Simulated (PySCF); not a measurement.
**Correlation energy of Li (lithium, neutral)**

[He] 2s1, 2S determinant. All numbers are calculated (PySCF 2.14, the spin-free X2C one-electron Hamiltonian (Gaussian nucleus), in x2c-TZVPPall (5s3p1d, 19 functions)). Frozen: nothing; 3 electrons correlated.

| level | correlation energy (mhartree) |
| --- | --- |
| CCSD | -35.48 |
| (T) | -0.02 |
| CCSD(T) | -35.50 |
| CCSDT | -35.50 |
| FCI | -35.50 |

Diagnostics: T1 = 0.0025, D1 = 0.0058, largest double amplitude 0.026, weight of the Hartree-Fock determinant in FCI 0.9967 (3249 determinants).

Cost of the coupled-cluster step: 0.14 s of wall time on 1 thread of Neoverse-N1 (shared host), for 3 correlated electrons.

This basis was not built for core-valence correlation, so the inner-shell part is incomplete.
